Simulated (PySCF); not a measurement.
Unknown: peak-picked proton spectrum

Formula C$_{10}$H$_{12}$O. The spectrum was simulated from the full spin Hamiltonian at 400 MHz with 0.8 Hz Lorentzian lines, from shifts rounded to 0.01 ppm and J to 0.1 Hz, couplings under 1 Hz left out.

```csv
region,integral (H),ppm,Hz,height
1,1,10.560,4224.0,17
2,2,6.970,2788.0,33
3,6,2.650,1060.0,100
4,3,2.330,932.0,50
```

- J: B3LYP/pcJ-1 (without the spin–dipole term)
- structure optimised with PBE0-D3(BJ)/def2-SVP
- CAM-B3LYP/pcSseg-1 with gauge-including orbitals
- run in PySCF 2.14.0 with density-fitted response routines
- one conformer, no solvent, averaged over atoms made equivalent by symmetry, fast rotation or ring inversion, non-relativistic Hamiltonian

Shifts are taken against calculated references (same method and geometry level): TMS for 1H.

(1) Analyse the multiplets.

(2) What is the compound?

Answers

(1) 1H NMR (400 MHz, computed): δ 10.56 (s, 1H), 6.97 (s, 2H), 2.65 (s, 6H), 2.33 (s, 3H). These are first-order names from the parameters used; overlap and second-order distortion can hide them in the list.

(2) mesitaldehyde (SMILES O=Cc1c(C)cc(C)cc1C).

Structure with atom numbers: `[CH3:1][c:2]1[cH:3][c:4]([CH3:5])[c:6]([CH:7]=[O:8])[c:9]([CH3:10])[cH:11]1`. Each H is labelled by its parent atom.

- δ 10.56: H(C7), hydrogen on an aldehyde carbonyl carbon.
- δ 6.97: H(C3)/H(C11), hydrogen on an aromatic CH.
- δ 2.65: H(C5)/H(C10), hydrogen on a methyl carbon on an aromatic ring.
- δ 2.33: H(C1), hydrogen on a methyl carbon on an aromatic ring.

The shifts were computed for this structure.

Wall times with 23 atoms in the input: CAM-B3LYP/pcSseg-1 NMR shielding, 46 s; B3LYP/pcJ-1 indirect spin-spin coupling, 1.8 min. They ran on 2 threads of Intel Xeon Platinum 8488C. The times give a sense of scale, and aren't a controlled comparison. The hosts were shared with other jobs, which can slow a run.
